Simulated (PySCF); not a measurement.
Intended: O₃S, charge -1, doublet, geometry from GFN2-xTB (a state made from the parent by changing its charge; the spin is typed, not shown lowest), HF/6-31G, IEF-PCM(water) (PySCF).

Here is a job for PySCF.
```python
from pyscf import gto, scf, solvent

mol = gto.M(
    atom='''
O    -0.660716   -1.270689   -0.192463
S    -0.008691   -0.001212    0.243523
O    -0.761515    1.214327   -0.183694
O     1.439614    0.058786   -0.110888
''',
    basis='6-31g',
    charge=-1,
    spin=1,
    verbose=4,
)

mf = scf.UHF(mol)
mf.PCM()
mf.kernel()
```

It wrote (shortened):

```
PySCF version 2.14.0

[INPUT] verbose = 4
[INPUT] num. atoms = 4
[INPUT] num. electrons = 41
[INPUT] charge = -1
[INPUT] spin (= nelec alpha-beta = 2S) = 1
[INPUT] symmetry False subgroup None
[INPUT] Mole.unit = angstrom
[INPUT] Symbol           X                Y                Z      unit          X                Y                Z       unit  Magmom
[INPUT]  1 O     -0.660716000000  -1.270689000000  -0.192463000000 AA   -1.248572286118  -2.401254199497  -0.363702359112 Bohr   0.0
[INPUT]  2 S     -0.008691000000  -0.001212000000   0.243523000000 AA   -0.016423609749  -0.002290348063   0.460191775032 Bohr   0.0
[INPUT]  3 O     -0.761515000000   1.214327000000  -0.183694000000 AA   -1.439054789748   2.294745455665  -0.347131350726 Bohr   0.0
[INPUT]  4 O      1.439614000000   0.058786000000  -0.110888000000 AA    2.720476185090   0.111089439959  -0.209547950501 Bohr   0.0

nuclear repulsion = 177.025447871032
number of shells = 22
number of NR pGTOs = 112
number of NR cGTOs = 40
basis = 6-31g
ecp = {}

******** <class 'pyscf.scf.uhf.UHF'> ********
method = UHF
initial guess = minao
damping factor = 0
level_shift factor = 0
DIIS = <class 'pyscf.scf.diis.CDIIS'>
diis_start_cycle = 1
diis_space = 8
diis_damp = 0
SCF conv_tol = 1e-09
SCF conv_tol_grad = None
SCF max_cycles = 50
direct_scf = True
direct_scf_tol = 1e-13
number electrons alpha = 21  beta = 20
Set gradient conv threshold to 3.16228e-05
init E= -622.825081898798

cycle= 1 E= -621.530218010859  delta_E= 1.29  |g|= 0.644  |ddm|= 2.13
cycle= 2 E= -621.667558410134  delta_E= -0.137  |g|= 0.408  |ddm|= 1.16
cycle= 3 E= -621.734397995731  delta_E= -0.0668  |g|= 0.0378  |ddm|= 0.42
cycle= 4 E= -621.736260776436  delta_E= -0.00186  |g|= 0.0152  |ddm|= 0.088
cycle= 5 E= -621.736661655558  delta_E= -0.000401  |g|= 0.0049  |ddm|= 0.0525
cycle= 6 E= -621.736707748081  delta_E= -4.61e-05  |g|= 0.00154  |ddm|= 0.0201
cycle= 7 E= -621.736712876684  delta_E= -5.13e-06  |g|= 0.000574  |ddm|= 0.00537
cycle= 8 E= -621.736713721373  delta_E= -8.45e-07  |g|= 0.000138  |ddm|= 0.00246
cycle= 9 E= -621.736713766422  delta_E= -4.5e-08  |g|= 4.67e-05  |ddm|= 0.000614
cycle= 10 E= -621.736713771165  delta_E= -4.74e-09  |g|= 1.49e-05  |ddm|= 0.000204
cycle= 11 E= -621.73671377158  delta_E= -4.15e-10  |g|= 8.32e-06  |ddm|= 5.33e-05
Extra cycle  E= -621.736713771628  delta_E= -4.84e-11  |g|= 6.47e-06  |ddm|= 1.46e-05
converged SCF energy = -621.736713771628  <S^2> = 0.78014629  2S+1 = 2.0299225
```

Why isn't this the intended calculation, and what should change?

mf.PCM() returns a new object, which wasn't kept. The run ends without an error, but with the wrong result: -621.73671 Eh against -621.84148 Eh for the correct input (65.7 kcal/mol). Mend: mf = mf.PCM().
```diff
 mf = scf.UHF(mol)
-mf.PCM()
+mf = mf.PCM()
+mf.with_solvent.method = 'IEF-PCM'
+mf.with_solvent.eps = 78.3553
 mf.kernel()
```
